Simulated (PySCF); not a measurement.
PySCF input (M06-L/def2-TZVPD) for triplet SnCl2, an excited state (the ground state is a singlet):

```python
from pyscf import gto, scf, dft

mol = gto.M(
    atom='''
    Sn   -0.01876508    0.00590303    0.48822962
    Cl    1.34296491    1.56781976   -0.68648957
    Cl   -1.28777351   -1.58518162   -0.74947989
    ''',
    basis='def2-tzvpd',
    ecp='def2-tzvp',
    charge=0,
    spin=2,
    verbose=4,
)

mf = dft.UKS(mol, xc='m06l').density_fit(auxbasis='def2-universal-jkfit')
mf.grids.level = 4
mf.conv_tol = 1e-9
mf.max_cycle = 100
mf.max_memory = 1500
mf.kernel()
if not mf.converged:
    mf = mf.newton()
    mf.kernel(mf.make_rdm1())
for _ in range(2):
    mo, _, stable, _ = mf.stability(return_status=True)
    if stable:
        break
    mf.kernel(mf.make_rdm1(mo, mf.mo_occ))
mf.analyze()
```

Output from the last SCF cycle up to MO #104 (the printed gap is negative because it is taken across both spins, and the lowest empty beta orbital lies below the highest occupied alpha one):

```
Extra cycle  E= -1134.88553768287  delta_E= 3.5e-11  |g|= 9.35e-06  |ddm|= 2.22e-05
converged SCF energy = -1134.88553768287  <S^2> = 2.0030252  2S+1 = 3.0020161
uhf_internal: lowest eigs of H = [0.43840115 0.4418951  0.45742904]
<class 'pyscf.df.df_jk.DFUKS'> wavefunction is stable in the internal stability analysis
**** SCF Summaries ****
Total Energy =                       -1134.885537682873291
Nuclear Repulsion Energy =             203.412545110055021
One-electron Energy =                -2053.086239443916838
Two-electron Energy =                  714.788156650988526
Two-electron Coulomb Energy =          789.571781583404345
DFT Exchange-Correlation Energy =      -74.783624932415833
HOMO-LUMO gap [eV] =                    -2.606000234458463
**** MO energy ****
                             alpha | beta                alpha | beta
MO #1   energy= -101.190439728371  | -101.187522916964  occ= 1 | 1
MO #2   energy= -101.190417620873  | -101.187500038894  occ= 1 | 1
MO #3   energy= -9.41878365668684  | -9.41721546832453  occ= 1 | 1
MO #4   energy= -9.41876609102487  | -9.41719715419974  occ= 1 | 1
MO #5   energy= -7.12779988877931  | -7.12253141576169  occ= 1 | 1
MO #6   energy= -7.1277873815042   | -7.12251740567484  occ= 1 | 1
MO #7   energy= -7.11919231544385  | -7.11710344960611  occ= 1 | 1
MO #8   energy= -7.11917154822764  | -7.11708173098189  occ= 1 | 1
MO #9   energy= -7.11860419184119  | -7.1158947739532   occ= 1 | 1
MO #10  energy= -7.11858492518721  | -7.11587481346892  occ= 1 | 1
MO #11  energy= -5.05750174464681  | -5.05474852629774  occ= 1 | 1
MO #12  energy= -3.41442738634374  | -3.41138715572545  occ= 1 | 1
MO #13  energy= -3.41110512142029  | -3.40819375822001  occ= 1 | 1
MO #14  energy= -3.40531910275811  | -3.40126894955616  occ= 1 | 1
MO #15  energy= -1.02030038264141  | -1.01503705437622  occ= 1 | 1
MO #16  energy= -1.01797072325613  | -1.01314797785782  occ= 1 | 1
MO #17  energy= -1.01288592302361  | -1.0038262443856   occ= 1 | 1
MO #18  energy= -1.01102876928791  | -1.00228262358018  occ= 1 | 1
MO #19  energy= -1.01063879964784  | -1.00183360979941  occ= 1 | 1
MO #20  energy= -0.797926626303264 | -0.781169760041629 occ= 1 | 1
MO #21  energy= -0.790768452828347 | -0.773977600666688 occ= 1 | 1
MO #22  energy= -0.469838774044057 | -0.444585666783092 occ= 1 | 1
MO #23  energy= -0.377585822332137 | -0.358492763416105 occ= 1 | 1
MO #24  energy= -0.328523622423818 | -0.317798461335736 occ= 1 | 1
MO #25  energy= -0.325167157893739 | -0.313015664267078 occ= 1 | 1
MO #26  energy= -0.314381610598301 | -0.305188199065429 occ= 1 | 1
MO #27  energy= -0.313566599698886 | -0.303317013701926 occ= 1 | 1
MO #28  energy= -0.282355208277719 | -0.248163007525987 occ= 1 | 0
MO #29  energy= -0.15239426452469  | -0.112546466632063 occ= 1 | 0
MO #30  energy= -0.0803559670826783 | -0.0644648736345481 occ= 0 | 0
MO #31  energy= -0.0342944091315801 | -0.0208340336251354 occ= 0 | 0
MO #32  energy= 0.00305781549686066 | 0.0210991105303428 occ= 0 | 0
MO #33  energy= 0.0285076809286929 | 0.0468577927515189 occ= 0 | 0
MO #34  energy= 0.0321285952414912 | 0.0505160740790113 occ= 0 | 0
MO #35  energy= 0.0422985605355179 | 0.0613748234920483 occ= 0 | 0
MO #36  energy= 0.0489224000864072 | 0.0628510153287526 occ= 0 | 0
MO #37  energy= 0.0630272501336821 | 0.0754653064523609 occ= 0 | 0
MO #38  energy= 0.0647510670558248 | 0.0765405244092493 occ= 0 | 0
MO #39  energy= 0.0656716691476922 | 0.0862432996013611 occ= 0 | 0
MO #40  energy= 0.0666519270660883 | 0.087006932093418  occ= 0 | 0
MO #41  energy= 0.0977721508141554 | 0.109761483583942  occ= 0 | 0
MO #42  energy= 0.105094370284838  | 0.13086792143926   occ= 0 | 0
MO #43  energy= 0.106876355382057  | 0.131471800926036  occ= 0 | 0
MO #44  energy= 0.136140105135606  | 0.139091902527988  occ= 0 | 0
MO #45  energy= 0.151570651895621  | 0.163908870290824  occ= 0 | 0
MO #46  energy= 0.158393597344155  | 0.178098890377459  occ= 0 | 0
MO #47  energy= 0.185457422107062  | 0.203262522678005  occ= 0 | 0
MO #48  energy= 0.193719971045064  | 0.203587719575699  occ= 0 | 0
MO #49  energy= 0.196053048657676  | 0.205265964179167  occ= 0 | 0
MO #50  energy= 0.19837990768708   | 0.2115551081234    occ= 0 | 0
MO #51  energy= 0.200156252507233  | 0.217131789110227  occ= 0 | 0
MO #52  energy= 0.205006797165383  | 0.232741703378518  occ= 0 | 0
MO #53  energy= 0.21608014539276   | 0.233285685394899  occ= 0 | 0
MO #54  energy= 0.21806750159163   | 0.242266754328238  occ= 0 | 0
MO #55  energy= 0.227349561328632  | 0.247377427481695  occ= 0 | 0
MO #56  energy= 0.243684460982938  | 0.26509260164967   occ= 0 | 0
MO #57  energy= 0.258896585281457  | 0.275221316557605  occ= 0 | 0
MO #58  energy= 0.296804307105294  | 0.313820814938485  occ= 0 | 0
MO #59  energy= 0.2985736075297    | 0.318530968979779  occ= 0 | 0
MO #60  energy= 0.313620290955987  | 0.327649130380021  occ= 0 | 0
MO #61  energy= 0.33579273101888   | 0.352976472573858  occ= 0 | 0
MO #62  energy= 0.353537470482675  | 0.360881013346664  occ= 0 | 0
MO #63  energy= 0.354085369163482  | 0.376171456464868  occ= 0 | 0
MO #64  energy= 0.396764836719749  | 0.408001327894877  occ= 0 | 0
MO #65  energy= 0.471927052886025  | 0.474024694975231  occ= 0 | 0
MO #66  energy= 0.481906975584813  | 0.486030962417073  occ= 0 | 0
MO #67  energy= 0.490606910892628  | 0.490135019039216  occ= 0 | 0
MO #68  energy= 0.525150459957156  | 0.539302784359104  occ= 0 | 0
MO #69  energy= 0.538788882955651  | 0.551689631978067  occ= 0 | 0
MO #70  energy= 0.55348217271574   | 0.558272536186327  occ= 0 | 0
MO #71  energy= 0.575809748405338  | 0.582425462686598  occ= 0 | 0
MO #72  energy= 0.582086304749388  | 0.58793821798999   occ= 0 | 0
MO #73  energy= 0.586681544259842  | 0.58949907837954   occ= 0 | 0
MO #74  energy= 0.590133384235308  | 0.597092711899484  occ= 0 | 0
MO #75  energy= 0.594838333651674  | 0.607054562379526  occ= 0 | 0
MO #76  energy= 0.609005136798276  | 0.619187724112803  occ= 0 | 0
MO #77  energy= 0.610352554937882  | 0.620410081899302  occ= 0 | 0
MO #78  energy= 0.626533157790971  | 0.630874448853646  occ= 0 | 0
MO #79  energy= 0.707269429341459  | 0.720378530981626  occ= 0 | 0
MO #80  energy= 0.708411216548752  | 0.730118932615947  occ= 0 | 0
MO #81  energy= 0.713425230345541  | 0.735075634014242  occ= 0 | 0
MO #82  energy= 0.719824094748045  | 0.750517677216764  occ= 0 | 0
MO #83  energy= 0.736383966998729  | 0.758959043660812  occ= 0 | 0
MO #84  energy= 0.784614066629028  | 0.804498691058568  occ= 0 | 0
MO #85  energy= 0.78541496514236   | 0.809646337593446  occ= 0 | 0
MO #86  energy= 0.86016410759889   | 0.883913426143381  occ= 0 | 0
MO #87  energy= 0.872362991074313  | 0.905394116847344  occ= 0 | 0
MO #88  energy= 0.90516845053518   | 0.928536010819868  occ= 0 | 0
MO #89  energy= 0.915695470535506  | 0.932200674085463  occ= 0 | 0
MO #90  energy= 0.984446520075802  | 1.00295614938897   occ= 0 | 0
MO #91  energy= 1.12802841037123   | 1.14307013344517   occ= 0 | 0
MO #92  energy= 1.1418593974017    | 1.15288589479792   occ= 0 | 0
MO #93  energy= 1.15213864438801   | 1.18229510552284   occ= 0 | 0
MO #94  energy= 1.18561773322841   | 1.20485257220411   occ= 0 | 0
MO #95  energy= 1.18941023437685   | 1.21522229742601   occ= 0 | 0
MO #96  energy= 1.32190205691427   | 1.33070539103572   occ= 0 | 0
MO #97  energy= 1.39296114423717   | 1.40784382923454   occ= 0 | 0
MO #98  energy= 1.95099939885226   | 1.95851109432745   occ= 0 | 0
MO #99  energy= 1.95999198958958   | 1.96799760143314   occ= 0 | 0
MO #100 energy= 1.96117594401413   | 1.96863249250761   occ= 0 | 0
MO #101 energy= 1.96647948009741   | 1.9739521698326    occ= 0 | 0
MO #102 energy= 2.00119681130357   | 2.0144874290502    occ= 0 | 0
MO #103 energy= 2.00269506161372   | 2.01947239603983   occ= 0 | 0
MO #104 energy= 2.01412907013672   | 2.02974814085386   occ= 0 | 0
```
